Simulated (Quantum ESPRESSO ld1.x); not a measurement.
ld1.x (Quantum ESPRESSO 7.5) input

```
 &input
    zed=96.0,
    iswitch=1,
    rel=2,
    dft='REVPBE',
    config='[Rn] 5f7',
    rel_dist='average',
    verbosity='high',
    lsmall=.true.,
    prefix='ld1',
    max_out_wfc=37,
    file_charge='ld1.rho',
 /
```

Output:

```
     Program LD1 v.7.5 starts

     --------------------------- All-electron run ----------------------------

     dirac relativistic calculation

     atomic number is 96.00
     dft =REVPBE   lsd =0 sic =0 latt =0  beta=0.20 tr2=1.0E-14
     Exchange-correlation= REVPBE
                           (   1   4   4   4   0   0   0)
     mesh =2147 r(mesh) =  99.84828 a.u. xmin = -8.00 dx = 0.00800
     1 Ry =  13.60569312 eV, c = 137.03599908

     n l j   nl                  e(Ry)          e(Ha)          e(eV)
     Spin orbit split results
     1 0 0.5 1S 1( 2.00)   -9457.038173286   -4728.519086643-128669.5592382
     2 0 0.5 2S 1( 2.00)   -1796.801098659    -898.400549330 -24446.7243514
     2 1 0.5 2P 1( 2.00)   -1734.142366054    -867.071183027 -23594.2088641
     2 1 1.5 2P 1( 4.00)   -1385.433763404    -692.716881702 -18849.7866271
     3 0 0.5 3S 1( 2.00)    -461.204337806    -230.602168903  -6275.0046872
     3 1 0.5 3P 1( 2.00)    -432.885075668    -216.442537834  -5889.7014971
     3 1 1.5 3P 1( 4.00)    -351.624181398    -175.812090699  -4784.0907067
     4 0 0.5 4S 1( 2.00)    -121.913641030     -60.956820515  -1658.7195874
     4 1 0.5 4P 1( 2.00)    -109.024468423     -54.512234211  -1483.3534603
     4 1 1.5 4P 1( 4.00)     -87.384407869     -43.692203935  -1188.9254372
     3 2 1.5 3D 1( 4.00)    -307.882097009    -153.941048505  -4188.9493300
     3 2 2.5 3D 1( 6.00)    -291.826797025    -145.913398513  -3970.5058454
     5 0 0.5 5S 1( 2.00)     -29.117404153     -14.558702077   -396.1624654
     5 1 0.5 5P 1( 2.00)     -23.962708912     -11.981354456   -326.0292639
     5 1 1.5 5P 1( 4.00)     -18.579336463      -9.289668232   -252.7847503
     4 2 1.5 4D 1( 4.00)     -67.207180390     -33.603590195   -914.4002721
     4 2 2.5 4D 1( 6.00)     -63.291564288     -31.645782144   -861.1256010
     6 0 0.5 6S 1( 2.00)      -5.852501518      -2.926250759    -79.6273397
     5 2 1.5 5D 1( 4.00)     -11.083538339      -5.541769170   -150.7992214
     5 2 2.5 5D 1( 6.00)     -10.280410359      -5.140205179   -139.8721085
     4 3 2.5 4F 1( 6.00)     -36.726630136     -18.363315068   -499.6912591
     4 3 3.5 4F 1( 8.00)     -35.669430977     -17.834715488   -485.3073317
     6 1 0.5 6P 1( 2.00)      -4.321453641      -2.160726821    -58.7963721
     6 1 1.5 6P 1( 4.00)      -3.425088340      -1.712544170    -46.6007009
     5 3 2.5 5F 1( 3.00)      -2.292007786      -1.146003893    -31.1843546
     5 3 3.5 5F 1( 4.00)      -2.187389145      -1.093694573    -29.7609455
     Averaged results
     1 0     1S 1( 2.00)   -9457.038173286   -4728.519086643-128669.5592382
     2 0     2S 1( 2.00)   -1796.801098659    -898.400549330 -24446.7243514
     2 1     2P 1( 6.00)   -1501.669964287    -750.834982144 -20431.2607061
     3 0     3S 1( 2.00)    -461.204337806    -230.602168903  -6275.0046872
     3 1     3P 1( 6.00)    -378.711146154    -189.355573077  -5152.6276368
     4 0     4S 1( 2.00)    -121.913641030     -60.956820515  -1658.7195874
     4 1     4P 1( 6.00)     -94.597761387     -47.298880693  -1287.0681116
     3 2     3D 1(10.00)    -298.248917019    -149.124458509  -4057.8832392
     5 0     5S 1( 2.00)     -29.117404153     -14.558702077   -396.1624654
     5 1     5P 1( 6.00)     -20.373793946     -10.186896973   -277.1995882
     4 2     4D 1(10.00)     -64.857810729     -32.428905365   -882.4354694
     6 0     6S 1( 2.00)      -5.852501518      -2.926250759    -79.6273397
     5 2     5D 1(10.00)     -10.601661551      -5.300830776   -144.2429537
     4 3     4F 1(14.00)     -36.122516330     -18.061258165   -491.4718720
     6 1     6P 1( 6.00)      -3.723876774      -1.861938387    -50.6659246
     5 3     5F 1( 7.00)      -2.232225706      -1.116112853    -30.3709779

     final scf error:  3.2E-15 reached in  37 iterations

     Etot =  -62731.123261 Ry,  -31365.561630 Ha, -853500.412347 eV

     Ekin =   79009.072029 Ry,   39504.536015 Ha, 1074973.187965 eV
     Encl = -163756.621074 Ry,  -81878.310537 Ha,-2228022.333185 eV
     Eh   =   23053.505090 Ry,   11526.752545 Ha,  313658.915658 eV
     Exc  =   -1037.079306 Ry,    -518.539653 Ha,  -14110.182786 eV

     normalization and overlap integrals

     s(1S/1S) =  1.000000  <r> =   0.0128  <r2> =    0.0002  r(max) =   0.0075
     LC norm =  0.85867408 + SC norm =  0.14132592 =  1.00000000
     s(1S/2S) = -0.000000
     s(1S/3S) = -0.000000
     s(1S/4S) =  0.000000
     s(1S/5S) = -0.000000
     s(1S/6S) = -0.000000
     s(2S/2S) =  1.000000  <r> =   0.0528  <r2> =    0.0034  r(max) =   0.0450
     LC norm =  0.96642147 + SC norm =  0.03357853 =  1.00000000
     s(2S/3S) = -0.000000
     s(2S/4S) = -0.000000
     s(2S/5S) =  0.000000
     s(2S/6S) =  0.000000
     s(2P/2P) =  1.000000  <r> =   0.0425  <r2> =    0.0023  r(max) =   0.0327
     LC norm =  0.96631419 + SC norm =  0.03368581 =  1.00000000
     s(2P/3P) =  0.000000
     s(2P/4P) =  0.000000
     s(2P/5P) =  0.000000
     s(2P/6P) =  0.000000
     s(2P/2P) =  1.000000  <r> =   0.0533  <r2> =    0.0035  r(max) =   0.0416
     LC norm =  0.97206075 + SC norm =  0.02793925 =  1.00000000
     s(2P/3P) =  0.000000
     s(2P/4P) =  0.000000
     s(2P/5P) =  0.000000
     s(2P/6P) =  0.000000
     s(3S/3S) =  1.000000  <r> =   0.1378  <r2> =    0.0219  r(max) =   0.1284
     LC norm =  0.98840731 + SC norm =  0.01159269 =  1.00000000
     s(3S/4S) =  0.000000
     s(3S/5S) =  0.000000
     s(3S/6S) =  0.000000
     s(3P/3P) =  1.000000  <r> =   0.1292  <r2> =    0.0196  r(max) =   0.1186
     LC norm =  0.98846069 + SC norm =  0.01153931 =  1.00000000
     s(3P/4P) =  0.000000
     s(3P/5P) =  0.000000
     s(3P/6P) =  0.000000
     s(3P/3P) =  1.000000  <r> =   0.1486  <r2> =    0.0257  r(max) =   0.1369
     LC norm =  0.99015548 + SC norm =  0.00984452 =  1.00000000
     s(3P/4P) =  0.000000
     s(3P/5P) =  0.000000
     s(3P/6P) =  0.000000
     s(4S/4S) =  1.000000  <r> =   0.2984  <r2> =    0.1007  r(max) =   0.2858
     LC norm =  0.99572400 + SC norm =  0.00427600 =  1.00000000
     s(4S/5S) =  0.000000
     s(4S/6S) =  0.000000
     s(4P/4P) =  1.000000  <r> =   0.2961  <r2> =    0.1000  r(max) =   0.2813
     LC norm =  0.99583130 + SC norm =  0.00416870 =  1.00000000
     s(4P/5P) =  0.000000
     s(4P/6P) =  0.000000
     s(4P/4P) =  1.000000  <r> =   0.3337  <r2> =    0.1265  r(max) =   0.3172
     LC norm =  0.99648188 + SC norm =  0.00351812 =  1.00000000
     s(4P/5P) =  0.000000
     s(4P/6P) =  0.000000
     s(3D/3D) =  1.000000  <r> =   0.1278  <r2> =    0.0192  r(max) =   0.1060
     LC norm =  0.99026113 + SC norm =  0.00973887 =  1.00000000
     s(3D/4D) =  0.000000
     s(3D/5D) =  0.000000
     s(3D/3D) =  1.000000  <r> =   0.1334  <r2> =    0.0208  r(max) =   0.1103
     LC norm =  0.99067214 + SC norm =  0.00932786 =  1.00000000
     s(3D/4D) =  0.000000
     s(3D/5D) =  0.000000
     s(5S/5S) =  1.000000  <r> =   0.6136  <r2> =    0.4211  r(max) =   0.5872
     LC norm =  0.99856732 + SC norm =  0.00143268 =  1.00000000
     s(5S/6S) =  0.000000
     s(5P/5P) =  1.000000  <r> =   0.6353  <r2> =    0.4533  r(max) =   0.6015
     LC norm =  0.99866862 + SC norm =  0.00133138 =  1.00000000
     s(5P/6P) =  0.000000
     s(5P/5P) =  1.000000  <r> =   0.7149  <r2> =    0.5737  r(max) =   0.6728
     LC norm =  0.99890293 + SC norm =  0.00109707 =  1.00000000
     s(5P/6P) =  0.000000
     s(4D/4D) =  1.000000  <r> =   0.3287  <r2> =    0.1245  r(max) =   0.3047
     LC norm =  0.99669604 + SC norm =  0.00330396 =  1.00000000
     s(4D/5D) =  0.000000
     s(4D/4D) =  1.000000  <r> =   0.3397  <r2> =    0.1327  r(max) =   0.3146
     LC norm =  0.99684946 + SC norm =  0.00315054 =  1.00000000
     s(4D/5D) = -0.000000
     s(6S/6S) =  1.000000  <r> =   1.3426  <r2> =    2.0116  r(max) =   1.2357
     LC norm =  0.99964628 + SC norm =  0.00035372 =  1.00000000
     s(5D/5D) =  1.000000  <r> =   0.7897  <r2> =    0.7082  r(max) =   0.7172
     LC norm =  0.99910747 + SC norm =  0.00089253 =  1.00000000
     s(5D/5D) =  1.000000  <r> =   0.8173  <r2> =    0.7586  r(max) =   0.7406
     LC norm =  0.99915895 + SC norm =  0.00084105 =  1.00000000
     s(4F/4F) =  1.000000  <r> =   0.3250  <r2> =    0.1232  r(max) =   0.2639
     LC norm =  0.99719129 + SC norm =  0.00280871 =  1.00000000
     s(4F/5F) =  0.000000
     s(4F/4F) =  1.000000  <r> =   0.3303  <r2> =    0.1271  r(max) =   0.2681
     LC norm =  0.99725444 + SC norm =  0.00274556 =  1.00000000
     s(4F/5F) = -0.000000
     s(6P/6P) =  1.000000  <r> =   1.4877  <r2> =    2.4816  r(max) =   1.3386
     LC norm =  0.99971420 + SC norm =  0.00028580 =  1.00000000
     s(6P/6P) =  1.000000  <r> =   1.7157  <r2> =    3.2995  r(max) =   1.5337
     LC norm =  0.99978551 + SC norm =  0.00021449 =  1.00000000
     s(5F/5F) =  1.000000  <r> =   1.1864  <r2> =    1.7015  r(max) =   0.9118
     LC norm =  0.99957240 + SC norm =  0.00042760 =  1.00000000
     s(5F/5F) =  1.000000  <r> =   1.2186  <r2> =    1.7991  r(max) =   0.9265
     LC norm =  0.99959182 + SC norm =  0.00040818 =  1.00000000

     LC charge = 92.16501476 + SC charge =  0.83498524 = 93.00000000

     ------------------------ End of All-electron run ------------------------
```

Run on one thread of a shared host, so times are rough (Intel(R) Xeon(R) Processor @ 2.60GHz): 0.66 s of CPU time, 1.9 s wall, 37 iterations on 2147 mesh points.
